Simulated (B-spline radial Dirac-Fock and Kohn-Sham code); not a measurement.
## Auger decay of the N5 hole in No⁺

System: No⁺, 1s2 2s2 2p6 3s2 3p6 3d10 4s2 4p6 4d10 4f14 5s2 5p6 5d10 5f14 6s2 6p6 7s1.

Level of theory: independent-particle radiative and Coulomb Auger rates from relativistic LDA hole-state orbitals, with Dirac-Fock energies; a B-spline atomic structure program. Kinetic energies are configuration averages from the vacuum level; the two-hole energies are estimated from single-hole states.

```
transition  kinetic energy (eV)  width (meV)  share (%)
   N5-N7O2                 7.74         1050       14.8
   N5-N6O3                98.70          110        1.6
   N5-N7O3                119.0          857       12.1
   N5-N6O5                246.4          764       10.8
   N5-N7O4                249.9          875       12.4
   N5-N7O5                266.9         1500       21.1
   N5-N7P1                    –          178        2.5
   N5-N7P2                384.1          155        2.2
   N5-O1O5                399.9         96.6        1.4
   N5-N7P3                402.8          110        1.5
   N5-N7O7                417.3          148        2.1
   N5-O3O5                598.5          119        1.7
   N5-O4O5                726.7          123        1.7
   N5-O5O5                743.4          135        1.9
   N5-O5O6                889.5          105        1.5
   N5-O5O7                893.0          125        1.8
```

A dash stands for an energy that rests on an unreliable hole state.

Coster-Kronig rates are the weakest part of this model and often come out 1.5 to 2.5 times too large. Channels within a few eV of threshold rest on estimated energies and may be closed in reality. The listed channels hold 91 % of the non-radiative rate. Summed by principal shells, of 7.08 eV in all: NNO 77.4 %, NOO 14.7 %, NNP 6.8 %, NOP 0.9 %.

Values without a named source are computed, but for edge energies of neutral atoms, which are taken from tables.
